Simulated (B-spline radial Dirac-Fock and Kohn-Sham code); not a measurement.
No¹⁴⁺: scattering cross sections and density moments

System: the No¹⁴⁺ ion in the configuration [Xe] 4f14 5d10 5f7 6s2 6p1.

Input file task.json (cfg lists n, l and occupation; rrms is the nuclear radius in fm):

```json
{"items": [{
  "Z": 102,
  "q": 14,
  "cfg": [[1, 0, 2], [2, 0, 2], [2, 1, 6], [3, 0, 2], [3, 1, 6], [3, 2, 10], [4, 0, 2], [4, 1, 6], [4, 2, 10], [4, 3, 14], [5, 0, 2], [5, 1, 6], [5, 2, 10], [5, 3, 7], [6, 0, 2], [6, 1, 1]],
  "A": 259,
  "rrms": 5.8989,
  "do": ["scatter"],
  "s": [0.0, 0.05, 0.1, 0.15, 0.2, 0.25, 0.3, 0.35, 0.4, 0.45, 0.5, 0.6, 0.7, 0.8, 0.9, 1.0, 1.1, 1.2, 1.4, 1.6, 1.8, 2.0, 2.5, 3.0, 3.5, 4.0, 5.0, 6.0],
  "pz": [0, 0.1, 0.2, 0.3, 0.4, 0.5, 0.6, 0.8, 1.0, 1.2, 1.4, 1.6, 1.8, 2.0, 2.5, 3.0, 4.0, 5.0, 7.0, 10.0, 15.0, 20.0, 30.0, 40.0, 60.0, 100.0],
  "hv_scatter": [5000, 10000, 17479.3, 30000, 100000, 200000, 500000, 1000000]
}]}
```

Command: `python xray_run.py task.json out`

Calculated with a B-spline atomic structure program, using relativistic Hartree-Fock (Dirac-Fock) wave functions, averaged over the configuration.

- Sum of ⟨r⟩: 32.92 bohr
- Sum of ⟨r²⟩: 21.79 bohr²
- Sum of ⟨1/r⟩: 947.42 per bohr
- Langevin diamagnetic susceptibility: -17.3 × 10⁻⁶ cm³/mol
- Lamb shielding (α²/3)Σ⟨1/r⟩: 16820 ppm

Coherent scattering is the Thomson cross section weighted by f₀², without anomalous dispersion; incoherent scattering is Klein-Nishina weighted by S. The Lamb formula is the non-relativistic shielding expression. Electron correlation is left out.

```
hν (keV)  coherent (b)  incoherent (b)  incoherent per electron (b)
       5          4021           5.181                       0.0589
      10          2619           11.30                        0.128
 17.4793          1551           18.37                        0.209
      30         800.7           25.45                        0.289
     100         130.5           34.23                        0.389
     200         39.92           31.99                        0.364
     500         7.563           24.48                        0.278
    1000         2.031           18.29                        0.208
```

Incoherent scattering overtakes coherent scattering between 200 and 500 keV.
